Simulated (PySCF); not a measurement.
# Finite-field polarisability of Ta⁺ (tantalum, charge +1)

[Xe] 4f14 5d3 6s1, high-spin 5F determinant. Computed with PySCF 2.14 in aug-cc-pVTZ-PP with ECP60MDF (6s6p5d3f2g, 88 functions), with scalar relativity through the core potential. Frozen: 5s2 5p6. Energy changes in a uniform field (μhartree):

```json
{"axis": "x", "F (au)": "0.0019", "HF": "-95.913", "MP2": "-90.762", "CCSD": "-91.333", "CCSD(T)": "-91.303"}
{"axis": "x", "F (au)": "0.0038", "HF": "-383.708", "MP2": "-363.150", "CCSD": "-365.429", "CCSD(T)": "-365.309"}
{"axis": "y", "F (au)": "0.0019", "HF": "-95.913", "MP2": "-90.762", "CCSD": "-91.333", "CCSD(T)": "-91.303"}
{"axis": "y", "F (au)": "0.0038", "HF": "-383.708", "MP2": "-363.150", "CCSD": "-365.429", "CCSD(T)": "-365.309"}
{"axis": "z", "F (au)": "0.0019", "HF": "-95.913", "MP2": "-90.762", "CCSD": "-91.333", "CCSD(T)": "-91.303"}
{"axis": "z", "F (au)": "0.0038", "HF": "-383.708", "MP2": "-363.150", "CCSD": "-365.429", "CCSD(T)": "-365.309"}
```

Task: Derive α along x at CCSD(T) from the two fields.

Result: With ΔE = −αF²/2 − γF⁴/24, α = −(16 ΔE(F) − ΔE(2F))/(6F²) = 50.58 bohr³.

Task: And the mean polarisability at each level?

Result: HF 53.13, MP2 50.28, CCSD 50.60, CCSD(T) 50.58 bohr³.

Spin-orbit coupling, absent here, splits the open shell strongly.
